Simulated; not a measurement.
Results of a calculation; reference values are marked as such.
Fm, configuration [Rn] 5f12 7s1 7p1 (not the ground configuration). Code: a radial shooting solver on a logarithmic mesh with Libxc functionals. Model: scalar-relativistic Kohn-Sham, r2SCAN, spin-polarised, spherical densities, finite nucleus; open shells are filled with parallel spins first (spin-orbit coupling, left out, can overturn this in heavy ions); meta-GGA in the generalised Kohn-Sham scheme; Fermi nuclear charge, rms radius 5.89 fm (estimated from 0.836 A^(1/3) + 0.57 fm). Some entries of the table are withheld. Estimate them.

orbital,occ.,eigenvalue (hartree),<1/r> (bohr^-1)
1s up,1,-5244.591,143.7
1s down,1,-5244.590,143.7
2s up,1,-1014.928,33.97
2s down,1,-1014.928,33.97
2p up,3,-815.7259,26.92
2p down,3,-815.7255,26.92
3s up,1,-263.5368,12.41
3s down,1,-263.5216,12.42
3p up,3,-209.1280,10.46
3p down,3,-209.1117,10.46
3d up,5,-167.7505,9.591
3d down,5,-167.7380,9.591
4s up,1,-70.61865,5.436
4s down,1,-70.61148,5.435
4p up,3,-52.86066,4.674
4p down,3,-52.85630,4.673
4d up,5,-37.01436,4.212
4d down,5,-37.00867,4.211
4f up,7,-21.01663,3.868
4f down,7,-21.00410,3.868
5s up,1,-16.28964,2.499
5s down,1,-16.24963,2.503
5p up,3,-10.63952,2.126
5p down,3,-10.58470,2.130
5d up,5,-5.21024,1.789
5d down,5,-5.14569,1.792
6s up,1,-2.33496,1.060
6s down,1,-2.28660,1.053
6p up,3,(1),(2)
6p down,3,(3),(4)
5f up,7,-0.27637,(5)
5f down,5,-0.21658,(6)
7s up,1,-0.20819,0.3246
7s down,0,-0.13871,0.3336
7p up,1,-0.07211,0.2227

Answer. 
(1) 6p up eigenvalue (hartree): -1.02569
(2) 6p up <1/r> (bohr^-1): 0.8087
(3) 6p down eigenvalue (hartree): -0.99426
(4) 6p down <1/r> (bohr^-1): 0.8041
(5) 5f up <1/r> (bohr^-1): 1.217
(6) 5f down <1/r> (bohr^-1): 1.208

Cost: the calculation behind this took 0.43 s of wall time on one thread (processor not recorded).
